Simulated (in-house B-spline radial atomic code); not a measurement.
Orbital energies and mean radii along the 14-electron series, configuration [Ne] 3s2 3p2. The effective charge is n√(-2ε), a non-relativistic measure. Computed with an all-electron radial atomic-structure program (B-spline basis): Dirac-Hartree-Fock, average of the configuration, finite nuclei.

```json
{"ion": "Lr89+", "Z": "103", "energy of 3p3/2 (Eh)": "-496.09", "mean radius of 3p3/2 (bohr)": "0.12451", "energy of 2s1/2 (Eh)": "-1443.05", "mean radius of 2s1/2 (bohr)": "0.046529", "effective charge of 3p3/2": "94.497"}
{"ion": "Rf90+", "Z": "104", "energy of 3p3/2 (Eh)": "-507.29", "mean radius of 3p3/2 (bohr)": "0.12307", "energy of 2s1/2 (Eh)": "-1482.12", "mean radius of 2s1/2 (bohr)": "0.045752", "effective charge of 3p3/2": "95.557"}
{"ion": "Db91+", "Z": "105", "energy of 3p3/2 (Eh)": "?", "mean radius of 3p3/2 (bohr)": "?", "energy of 2s1/2 (Eh)": "?", "mean radius of 2s1/2 (bohr)": "?", "effective charge of 3p3/2": "?"}
{"ion": "Sg92+", "Z": "106", "energy of 3p3/2 (Eh)": "?", "mean radius of 3p3/2 (bohr)": "?", "energy of 2s1/2 (Eh)": "?", "mean radius of 2s1/2 (bohr)": "?", "effective charge of 3p3/2": "?"}
{"ion": "Bh93+", "Z": "107", "energy of 3p3/2 (Eh)": "-541.73", "mean radius of 3p3/2 (bohr)": "0.1189", "energy of 2s1/2 (Eh)": "-1605.15", "mean radius of 2s1/2 (bohr)": "0.043483", "effective charge of 3p3/2": "98.748"}
{"ion": "Hs94+", "Z": "108", "energy of 3p3/2 (Eh)": "-553.49", "mean radius of 3p3/2 (bohr)": "0.11757", "energy of 2s1/2 (Eh)": "-1648.25", "mean radius of 2s1/2 (bohr)": "0.042744", "effective charge of 3p3/2": "99.814"}
{"ion": "Mt95+", "Z": "109", "energy of 3p3/2 (Eh)": "-565.39", "mean radius of 3p3/2 (bohr)": "0.11626", "energy of 2s1/2 (Eh)": "-1692.35", "mean radius of 2s1/2 (bohr)": "0.042016", "effective charge of 3p3/2": "100.88"}
```

(1) Fill in the row of Db91+.

(2) Fill in the row of Sg92+.

(3) How does the screening of 3p3/2 change?

Answers

(1) energy of 3p3/2 (Eh): -518.63; mean radius of 3p3/2 (bohr): 0.12165; energy of 2s1/2 (Eh): -1522.13; mean radius of 2s1/2 (bohr): 0.044986; effective charge of 3p3/2: 96.62.

(2) energy of 3p3/2 (Eh): -530.11; mean radius of 3p3/2 (bohr): 0.12027; energy of 2s1/2 (Eh): -1563.13; mean radius of 2s1/2 (bohr): 0.04423; effective charge of 3p3/2: 97.683.

(3) Z less the effective charge goes from 8.50 at Z = 103 to 8.12 at Z = 109.

Timing: 7 timed runs behind this took 0.34 to 0.71 s of wall time each (median 0.42 s), on one thread (processor not recorded).
